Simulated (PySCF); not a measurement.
Zero-point energy (kcal/mol) of eight silicon and germanium compounds: PBE-D3(BJ) beside PBE0-D3(BJ), computed with PySCF for isolated molecules in the bases named; differences from unrounded values. The eight are the first of their class met in an unordered collection, after screening for sound electronic states; none was chosen by its value. Each level has its own optimised geometry.

```
molecule                                                 basis  PBE0-D3(BJ)  PBE-D3(BJ)  difference
----------------------------------------------------  --------  -----------  ----------  ----------
C₂H₅FN₂Si, SMILES N[Si@H]1[C@H](N=C1)F                def2-SVP        47.20           …           …
Si(Me)(OH)2(SH) (CH₆O₂SSi), SMILES C[Si](O)(O)S       def2-SVP        47.40       45.81       -1.59
FGeH₅OSi, SMILES F[SiH2][O][GeH3]                     def2-SVP        30.52       29.38       -1.14
CH7NSi3, SMILES [SiH3][Si@H]1N=C[SiH2]1               def2-SVP        44.63       42.90       -1.73
Si(F)2(OH)(SeH) (F2H2OSeSi), SMILES O[Si]([SeH])(F)F  def2-SVP        18.36       17.66       -0.70
CH7FN2Si, SMILES C[Si](N)(N)F                         def2-SVP        58.08           …           …
C2H7NOSi2, SMILES N#CO[SiH2][SiH2]C                   def2-SVP        52.97       51.14       -1.82
CH8FN3Si, SMILES N[Si](N)(N)CF                        def2-SVP        68.70           …           …
```

### Question
Some entries are withheld; supply them. (The exact figures need the calculation; the answer reports its results.)

### Answer

- CH8FN3Si, SMILES N[Si](N)(N)CF, PBE-D3(BJ): 66.42
- CH8FN3Si, SMILES N[Si](N)(N)CF, difference: -2.28
- C₂H₅FN₂Si, SMILES N[Si@H]1[C@H](N=C1)F, PBE-D3(BJ): 45.37
- C₂H₅FN₂Si, SMILES N[Si@H]1[C@H](N=C1)F, difference: -1.83
- CH7FN2Si, SMILES C[Si](N)(N)F, PBE-D3(BJ): 56.31
- CH7FN2Si, SMILES C[Si](N)(N)F, difference: -1.77

PBE-D3(BJ) lies below PBE0-D3(BJ) in 8 and above it in 0 of the eight; the mean signed difference is -1.61 and the largest -2.28 kcal/mol.
